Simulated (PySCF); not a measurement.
Two species compared at the same levels of theory.

First species: C₇H₉N.
Atom-mapped SMILES: `[CH3:1][CH2:2][c:3]1[cH:4][cH:5][cH:6][n:7][cH:8]1` (hydrogens: H9, H10, H11 on C1; H12, H13 on C2; H14 on C4; H15 on C5; H16 on C6; H17 on C8)

Structure used (PBE0-D3(BJ)/def2-SVP), in Å, numbered top down from 1:
```xyz
17
C7H9N angstrom
C     -2.3122    0.5273    0.5805
C     -1.3979    0.0489   -0.5447
C      0.0180   -0.1629   -0.0870
C      0.9605    0.8685   -0.0808
C      2.2433    0.6239    0.4001
C      2.5436   -0.6560    0.8649
N      1.6633   -1.6529    0.8658
C      0.4429   -1.4046    0.4031
H     -3.3413    0.6787    0.2207
H     -2.3428   -0.2047    1.4020
H     -1.9556    1.4799    1.0019
H     -1.4091    0.7820   -1.3676
H     -1.7889   -0.8928   -0.9630
H      0.6888    1.8596   -0.4566
H      3.0018    1.4097    0.4129
H      3.5438   -0.8842    1.2511
H     -0.2608   -2.2474    0.4103
```

Second species: CH6B3N3O.
SMILES: `O=CN1BNBNB1`

Levels: B3LYP/def2-SVPD for HOMO energy, LUMO energy, HOMO–LUMO gap and static isotropic polarisability; TDDFT B3LYP/def2-SVPD for lowest singlet excitation; TDA B3LYP/def2-SVPD for lowest triplet excitation (Tamm–Dancoff); ΔSCF B3LYP/def2-SVPD for vertical ionisation energy. Geometries: PBE0-D3(BJ)/def2-SVP. All species are isolated and taken at one optimised geometry, non-relativistic unless stated. Electronic properties by PySCF.

Dipoles, sizes and rotational constants follow the conformer. The torsions of the flexible species, by atom-mapped SMILES:
- `[CH3:1][CH2:2][c:3]1[cH:4][cH:5][cH:6][n:7][cH:8]1`: C1–C2–C3–C4 -87°

The conformers of `O=CN1BNBNB1` aren't listed.

Values for the first species:

```
HOMO energy                              : -7.03 eV
LUMO energy                              : -1.00 eV
HOMO–LUMO gap                            : 6.03 eV
Lowest singlet excitation                : 4.73 eV
Lowest triplet excitation (Tamm–Dancoff) : 4.08 eV
Static isotropic polarisability          : 88.4 au
Vertical ionisation energy               : 9.21 eV
```

Problem. Estimate the same properties for the second species, and the change in each.

Solution. 
| property | first | second | second less first |
| --- | --- | --- | --- |
| HOMO energy | -7.03 eV | -7.61 eV | -0.58 eV |
| LUMO energy | -1.00 eV | -1.26 eV | -0.26 eV |
| HOMO–LUMO gap | 6.03 eV | 6.35 eV | +0.32 eV |
| lowest singlet excitation | 4.73 eV | 4.81 eV | +0.08 eV |
| lowest triplet excitation (Tamm–Dancoff) | 4.08 eV | 4.34 eV | +0.26 eV |
| static isotropic polarisability | 88.4 au | 76.3 au | -12.1 au |
| vertical ionisation energy | 9.21 eV | 10.11 eV | +0.90 eV |

On the first: The ΔSCF ionisation energy exceeds −ε(HOMO) by 2.18 eV with B3LYP; the lowest state found was started with its hole in HOMO−1. No computed singlet falls in the visible range (750 to 380 nm, 1.65 to 3.26 eV); S1 lies 1.47 eV above its blue end.

On the second: No computed singlet falls in the visible range (750 to 380 nm, 1.65 to 3.26 eV); S1 lies 1.55 eV above its blue end. The principal polarisabilities are 48.8, 80.6 and 99.5 au; their mean is the isotropic value.

Of two timed runs behind this (TDDFT B3LYP/def2-SVPD; inputs of 14 to 17 atoms), the shorter took 5 min of wall time and the longer 12 min, on one thread of Intel Xeon at 2.5 GHz (where recorded). Some hosts were shared with other jobs.
